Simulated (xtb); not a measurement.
C6H14N (SMILES CC(C)[N]C(C)C), doublet, at a GFN2-xTB geometry. Base run: GFN2-xTB in xtb.

Geometry (Å):
```xyz
21

C      1.9695     1.0543     0.5453
C      1.1770    -0.2505     0.3004
C      2.0401    -1.2216    -0.5108
N      0.0189     0.0692    -0.4304
C     -1.2016     0.1601     0.2622
C     -2.0056     1.3479    -0.2752
C     -1.9942    -1.1449     0.0182
H      2.1975     1.5210    -0.4086
H      1.3771     1.7441     1.1418
H      2.8935     0.8282     1.0712
H      0.9468    -0.6900     1.2921
H      1.5115    -2.1612    -0.6498
H      2.9772    -1.4142     0.0056
H      2.2463    -0.7944    -1.4877
H     -1.0629     0.2642     1.3574
H     -2.9860     1.3822     0.1937
H     -2.1219     1.2506    -1.3505
H     -1.4800     2.2766    -0.0677
H     -1.4455    -1.9946     0.4172
H     -2.1336    -1.2867    -1.0496
H     -2.9627    -1.0819     0.5075
```
Charge 0, spin multiplicity 2.
All else is at xtb's defaults.
Base energy -22.84106 Eh.

Each row names what was changed in the base input (with any setting that the change needs).

| change | ΔE vs base (kJ/mol) | dipole (D) | G_solv (kcal/mol) | SCF cycles |
|---|---|---|---|---|
| base | 0.00 | 1.36 | - | 9 |
| alpb = cs2 | -23.59 | 1.37 | -5.65 | 9 |
| acc = 30 | 0.00 | 1.36 | - | 7 |
| etemp = 5000 | -27.7 | 1.29 | - | 9 |
| alpb = acetonitrile | -21.66 | 1.35 | -5.22 | 9 |
| alpb = dmso | -25.01 | 1.33 | -6.05 | 9 |

ALPB and GBSA are two models with their own fitted parameters for each solvent, which aren't always the measured dielectric constant.
